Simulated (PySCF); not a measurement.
# Removing the step error of a finite difference

System: CH4BeSe (SMILES [CH3][Be][SeH]), singlet, geometry from GFN2-xTB (such geometries of metal compounds can be far from the true shape). Level: HF/def2-SVP, polarisability run with PySCF. Sums are taken with unrounded values, so a last digit can differ.

Second differences of the energy in a field along z gave a polarisability along z of 38.983 bohr³ at step 0.005 and 39.063 bohr³ at step 0.02 (atomic units).

Question: Extrapolate to zero step.

Answer: The leading error of a symmetric difference goes as h², so A(h) = A0 + c h². Then c = (39.063 - (38.983))/(0.02² - 0.005²) = 214 (atomic units) and A0 = 38.983 - c × 0.005² = 38.978 bohr³. The analytic value from the same program and level is 38.978 bohr³: the smaller step missed it by 0.005, the extrapolation by 0.000.
